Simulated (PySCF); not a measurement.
This PySCF input asks for the NMR shieldings of (Me2Al-mu-OEt)2; the geometry comes from PBE0-D3(BJ)/def2-SVP.

```python
import basis_set_exchange as bse
import numpy as np
from pyscf import gto, dft
from pyscf.prop import nmr

atoms = """
Al   -0.634545    1.275586   -0.292353
C    -0.529775    2.008626   -2.107762
C    -1.583214    2.211280    1.145791
O     0.998078    0.590854    0.305414
C     2.188956    1.258215    0.673010
C     3.138220    1.390895   -0.497513
Al    0.608278   -1.235492    0.284404
C     0.517222   -1.944895    2.110622
C     1.539046   -2.199875   -1.146727
O    -1.023385   -0.552815   -0.321131
C    -2.212543   -1.219960   -0.692502
C    -3.082717   -1.521279    0.507921
H    -0.057882    3.006526   -2.122122
H     0.053029    1.358670   -2.781202
H    -1.528486    2.136375   -2.560369
H    -1.180228    3.222433    1.327957
H    -1.530245    1.660833    2.099869
H    -2.651978    2.346744    0.904125
H     1.925704    2.251942    1.075020
H     2.663250    0.702503    1.500515
H     2.669760    1.957295   -1.316592
H     3.419949    0.401078   -0.887536
H     4.056928    1.916082   -0.194643
H     0.146091   -2.983873    2.138049
H    -0.144102   -1.341386    2.754713
H     1.510491   -1.959589    2.591791
H     1.073959   -3.179440   -1.353686
H     1.541368   -1.633342   -2.092847
H     2.591143   -2.409908   -0.886692
H    -1.944908   -2.149169   -1.225080
H    -2.756480   -0.590723   -1.418183
H    -4.000769   -2.043498    0.198032
H    -2.548934   -2.159240    1.228393
H    -3.369130   -0.592745    1.024384
"""
names = {"Al": "pcSseg-2", "C": "pcSseg-1", "O": "pcSseg-1", "H": "pcSseg-1"}
basis = {el: gto.basis.parse(bse.get_basis(n, elements=[el], fmt="nwchem")) for el, n in names.items()}
mol = gto.M(atom=atoms, basis=basis, charge=0, verbose=0)
mf = dft.RKS(mol, xc="PBE0")
mf.grids.level = 2
mf.grids.alignment = dft.numint.BLKSIZE   # the property module wants whole blocks of grid points
mf.conv_tol = 1e-9
mf.kernel()

calc = nmr.RKS(mf)   # GIAO
C = mf.mo_coeff
Co = C[:, mf.mo_occ > 0]
resp = mf.gen_response(singlet=True, hermi=2)
def vind(x):   # induced exchange potential for any number of trial vectors
    d = np.einsum("pi,xij,qj->xpq", C, 2 * x.reshape(-1, C.shape[1], Co.shape[1]), Co, optimize=True)
    return np.einsum("xpq,pi,qj->xij", resp(d - d.transpose(0, 2, 1)), C, Co, optimize=True).ravel()
mo1, _ = nmr.rhf.solve_mo1(calc, with_cphf=vind)
sigma = calc.kernel(mo1)
for i, s in enumerate(sigma):   # ppm
    w = np.linalg.eigvalsh((s + s.T) / 2)
    print("%2d %-2s iso %8.1f  s11 %8.1f  s22 %8.1f  s33 %8.1f" % (i, mol.atom_pure_symbol(i), w.mean(), *w))
```

**Question.** What does it print?

**Answer.** 
```
 0 Al iso    401.9  s11    330.9  s22    360.3  s33    514.5
 1 C  iso    196.5  s11    191.9  s22    195.1  s33    202.6
 2 C  iso    196.5  s11    191.9  s22    195.1  s33    202.6
 3 O  iso    272.0  s11    250.6  s22    280.3  s33    285.2
 4 C  iso    124.6  s11     90.7  s22    115.1  s33    168.0
 5 C  iso    164.0  s11    146.4  s22    163.0  s33    182.6
 6 Al iso    401.6  s11    332.2  s22    360.4  s33    512.3
 7 C  iso    196.3  s11    192.0  s22    194.8  s33    202.0
 8 C  iso    196.2  s11    191.6  s22    195.0  s33    202.1
 9 O  iso    272.0  s11    250.1  s22    279.5  s33    286.4
10 C  iso    124.6  s11     90.8  s22    115.0  s33    168.0
11 C  iso    164.0  s11    146.4  s22    163.0  s33    182.5
12 H  iso     31.9  s11     27.9  s22     29.1  s33     38.7
13 H  iso     32.0  s11     27.6  s22     30.4  s33     38.1
14 H  iso     31.8  s11     27.4  s22     29.1  s33     39.0
15 H  iso     31.8  s11     27.4  s22     29.0  s33     39.1
16 H  iso     32.0  s11     27.6  s22     30.5  s33     38.1
17 H  iso     31.9  s11     27.9  s22     29.3  s33     38.6
18 H  iso     27.6  s11     22.1  s22     27.8  s33     32.9
19 H  iso     27.6  s11     22.1  s22     27.8  s33     32.9
20 H  iso     29.9  s11     25.4  s22     30.1  s33     34.1
21 H  iso     29.9  s11     25.3  s22     30.2  s33     34.1
22 H  iso     30.3  s11     26.2  s22     26.5  s33     38.2
23 H  iso     31.9  s11     28.0  s22     29.0  s33     38.8
24 H  iso     32.0  s11     27.7  s22     30.4  s33     38.0
25 H  iso     31.8  s11     27.3  s22     29.3  s33     38.9
26 H  iso     31.8  s11     27.4  s22     29.1  s33     39.0
27 H  iso     32.0  s11     27.7  s22     30.4  s33     38.0
28 H  iso     31.9  s11     28.0  s22     29.2  s33     38.7
29 H  iso     27.6  s11     22.1  s22     27.7  s33     32.9
30 H  iso     27.6  s11     22.0  s22     27.9  s33     32.9
31 H  iso     30.3  s11     26.2  s22     26.5  s33     38.2
32 H  iso     29.9  s11     25.2  s22     30.2  s33     34.1
33 H  iso     29.9  s11     25.5  s22     30.0  s33     34.1
```

These numbers come from an equivalent density-fitted implementation of the same equations, which agrees with the script to about 0.01 ppm for H and up to a few tenths of a ppm for heavy atoms, so last digits may differ.

**Question.** Turn these shieldings into chemical shifts. References, each an isolated molecule treated in the same way: [Al(H2O)6]3+ for 27Al (576.18 ppm); TMS for 13C (184.41 ppm) and 1H (31.27 ppm); 17O (334.56 ppm) against H2O.

**Answer.** Averaging equivalent atoms: Al 0/6: 174.4; C 4/10: 59.8; C 5/11: 20.4; C 1/2/7/8: -12.0; O 3/9: 62.6; H 18/19/29/30: 3.68; H 20/21/22/31/32/33: 1.25; H 12/13/14/15/16/17/23/24/25/26/27/28: -0.67 ppm. Experimental scales use liquid or dissolved standards, which lie at an offset from isolated H2O (liquid H2O: subtract about 36 ppm).

Size and cost of the density-fitted run: 366 basis functions; peak memory 3.1 GiB.

Timing: the PBE0/pcSseg-1 Al:pcSseg-2 NMR shielding run behind this (34 atoms in its input) took 74 s (wall time) on 2 threads of Intel Xeon 6975P-C. The host was shared with other jobs, which can slow a run.
